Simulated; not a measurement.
**Pt(CO)2 in a box, plane waves**

DFT PBE, spin-orbit coupling, plane waves, PAW, molecule in a box. The geometry was relaxed with Gaussian bases (PBE0; Pt def2-SVP with ECP60, C def2-SVP, O def2-SVP).

```yaml
crystal:
  lattice:
    - [9.0, 0.0, 0.0]
    - [0.0, 9.0, 0.0]
    - [0.0, 0.0, 15.1]
  atoms:
    - { symbol: Pt, position: [0.5, 0.5, 0.49992649] }
    - { symbol: C, position: [0.5, 0.5, 0.62663046] }
    - { symbol: O, position: [0.5, 0.5, 0.70183907] }
    - { symbol: C, position: [0.5, 0.5, 0.37322185] }
    - { symbol: O, position: [0.5, 0.5, 0.29801325] }
basis:
  ecutwfc: 420
  ecutrho_ratio: 4
kpoints:
  mp_grid: { grid: [1, 1, 1] }
hamiltonian:
  xc: pbe
scf:
  occupations: { method: gaussian, width: 0.01 }
output:
  forces: true
  eigenvalues: true
  populations: true
  write_density: true
  write_potential: true
  elf: true
  volumetric_format: npy
magnetization:
  noncollinear: true
  spin_orbit: true
```

Command:
```sh
dft run input.yaml --threads 2 --pin off --max-ram 5120MiB --backend cpu --events-out ev --progress --plain --runs-dir out
```
It took 11 s on 2 threads of Arm Neoverse V2, on a shared host, peak memory 1.6 GiB.

Q: How does the SCF go?

A: 
```
SCF iter   1: F=—  HF=-14192.926704 eV  |F-HF|=—  |Δ(HF+E_count)|=         —  Δρ=2.73e-2
preconditioner: auto → Resta (q_TF=auto, 1.530 Å⁻¹)  ε∞=1.4  [insulator: Δε(μ)=1.252 eV  Ē_g=8.883 eV  σ=0.010 eV  W_gap=1.00  n_s
spin=Noncollinear: Resta preconditioning applied to the charge; magnetization (m_x, m_y, m_z) channels mix plain (no charge-respon
SCF iter   2: F=—  HF=-14191.634274 eV  |F-HF|=—  |Δ(HF+E_count)|=    1.29e0  Δρ=1.40e-2
SCF iter   3: F=—  HF=-14191.347485 eV  |F-HF|=—  |Δ(HF+E_count)|=   2.87e-1  Δρ=9.16e-3
...
SCF iter   5: F=—  HF=-14191.229186 eV  |F-HF|=—  |Δ(HF+E_count)|=   2.27e-3  Δρ=2.94e-4
SCF iter   6: F=—  HF=-14191.229324 eV  |F-HF|=—  |Δ(HF+E_count)|=   1.39e-4  Δρ=2.63e-4
SCF iter   7: F=—  HF=-14191.229123 eV  |F-HF|=—  |Δ(HF+E_count)|=   2.01e-4  Δρ=5.25e-5
SCF iter   8: F=—  HF=-14191.229304 eV  |F-HF|=—  |Δ(HF+E_count)|=   1.80e-4  Δρ=4.43e-6
SCF iter   9: F=-14191.229304 eV  HF=-14191.229304 eV  |F-HF|=3.84e-9  |Δ(HF+E_count)|=   1.46e-8  Δρ=8.09e-7
```

Q: Which levels lie next to the highest filled one (eV, counted from it)?

A: Filled: -2.43, -2.43, -2.13, -2.13, -0.88, -0.88, -0.55, -0.55, 0.00, 0.00. Empty: 1.89, 1.89, 2.09, 2.09, 4.30, 4.30, 4.50, 4.50.

Q: What forces are left at this geometry, relaxed with Gaussian bases (eV/Å)?

A: 
```
Pt   0.00  0.00  0.00
C    0.00  0.00 -1.59
O    0.00  0.00  1.15
C    0.00  0.00  1.59
O    0.00  0.00 -1.15
```

The highest of the empty levels listed lie near the vacuum level and may be states of the box.

The forces come from the other functional as well as from the basis.

A frequency check found unstable modes (2, the lowest at -28 cm⁻¹), so the relaxed geometry is a saddle point, or these are noise.
